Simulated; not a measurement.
Np V, 89 electrons, occupied as [Xe] 4f14 5d10 5f5 6p6 (not the ground configuration).

Method: Dirac Kohn-Sham, BLYP, spin-unpolarised, spherical densities, finite nucleus; open shells fill j = l - 1/2 first; Fermi nuclear charge, rms radius 5.7436 fm; computed with a radial shooting solver on a logarithmic mesh with Libxc functionals.

Energy parts (Ry):
| part | energy |
|---|---|
| total | -57710.9345 |
| kinetic | 70981.7352 |
| electron-nucleus | -148966.2266 |
| Hartree | 21250.1323 |
| exchange-correlation | -976.5754 |

Orbitals (lengths in bohr, moments of r in powers of bohr; <r^-3> diverges for s and p1/2; r(90%) holds 90 % of the orbital's charge):
orbital,occ.,eigenvalue (Ry),<r^-3>,<r>,<1/r>,r(90%),small-component weight
1s1/2,2,-8730.372,-,0.01344,124.8,0.0249,1.30e-01
2s1/2,2,-1639.614,-,0.05561,31.65,0.0881,3.08e-02
2p1/2,2,-1583.541,-,0.04494,31.64,0.0762,3.10e-02
2p3/2,4,-1286.623,36760,0.05530,23.08,0.0899,2.61e-02
3s1/2,2,-417.3846,-,0.1448,11.51,0.214,1.06e-02
3p1/2,2,-391.4650,-,0.1359,11.42,0.206,1.06e-02
3p3/2,4,-322.8624,9160,0.1545,9.159,0.232,9.13e-03
3d3/2,4,-281.2867,1632,0.1332,9.063,0.207,9.02e-03
3d5/2,6,-267.4441,1248,0.1387,8.611,0.214,8.66e-03
4s1/2,2,-109.0484,-,0.3146,4.934,0.451,3.86e-03
4p1/2,2,-97.25139,-,0.3126,4.828,0.453,3.77e-03
4p3/2,4,-79.26792,2430,0.3493,4.049,0.505,3.21e-03
4d3/2,4,-60.34394,407.1,0.3456,3.870,0.512,3.00e-03
4d5/2,6,-57.04611,302.8,0.3566,3.712,0.527,2.86e-03
4f5/2,6,-32.15748,75.21,0.3448,3.449,0.534,2.52e-03
4f7/2,8,-31.29017,70.28,0.3502,3.389,0.542,2.47e-03
5s1/2,2,-26.45127,-,0.6539,2.197,0.923,1.25e-03
5p1/2,2,-21.82069,-,0.6792,2.086,0.967,1.16e-03
5p3/2,4,-17.50813,580.2,0.7585,1.796,1.08,9.66e-04
5d3/2,4,-10.69593,80.60,0.8470,1.574,1.23,7.70e-04
5d5/2,6,-10.05492,59.07,0.8749,1.514,1.27,7.28e-04
5f5/2,5,-2.96649,7.035,1.293,1.014,2.04,3.51e-04
5f7/2,0,-2.88949,6.442,1.321,0.9920,2.08,3.37e-04
6p1/2,2,-4.90060,-,1.567,0.8424,2.23,2.59e-04
6p3/2,4,-4.13435,101.1,1.766,0.7307,2.52,2.06e-04

The highest occupied level is 5f5/2 at -40.361 eV. The electron density at the nucleus is 6.754e+06 e/bohr^3. Summed over all electrons, <r^2> = 47.31 bohr^2, which gives a Langevin (diamagnetic) susceptibility term of -37.5 x 10^-6 cm^3/mol.

The run behind this took 0.18 s on one thread (processor not recorded).
